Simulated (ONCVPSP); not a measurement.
# Po: ONCV pseudisation with PBEsol, scalar-relativistic reference atom.

ONCVPSP 4.0.1 input, shortened (lines: element, Z, core and valence counts, functional; n l f; lmax; l rc ep ncon nbas qcut; lloc lpopt rc5 dvloc0; l nproj debl; icmod fcfact rcfact), PBEsol, scalar-relativistic:

```
  Po 84.00   10    5  -116133      upf
    1    0    2.00
    2    0    2.00
    2    1    6.00
    3    0    2.00
    3    1    6.00
    3    2   10.00
    4    0    2.00
    4    1    6.00
    4    2   10.00
    4    3   14.00
    5    0    2.00
    5    1    6.00
    5    2   10.00
    6    0    2.00
    6    1    2.00
    2
    0    1.25    0.00    4    7    7.40
    1    1.15    0.00    4    8   10.40
    2    1.80    0.00    3    7   10.20
    4    5    0.90    4.00
    0    2    3.50
    1    2    1.90
    2    2    3.80
    0    0.00    0.00
```

All-electron outer shells of the reference configuration (PBEsol, scalar-relativistic, ld1.x):

```
shell  level (eV)  outermost node (bohr)  outermost maximum (bohr)
   4d     -477.20                   0.18                      0.38
   4f     -191.63                      –                      0.34
   5s     -190.32                   0.43                      0.76
   5p     -124.53                   0.47                      0.83
   5d      -51.48                   0.50                      0.99
   6s      -34.07                   0.95                      1.77
   6p      -21.22                   1.10                      2.16
```

Results:

```json
{"Cutoffs needed": "53 Ha and 94 Ha (the cutoffs (Ha) at which the residual kinetic energy of the hardest occupied pseudo-wave falls to 1 and 0.1 mHa per electron)", "Ghost test": "no bound ghost flagged; GHOST(+) flagged for s at 102.5 eV", "Largest excitation error": "-12 meV (all-electron minus pseudo) for 5s2 5p6 5d10 6s2 6p1, out of 4 test configurations"}
```

Generation and tests took about 5.3 s on one core of a shared server CPU.
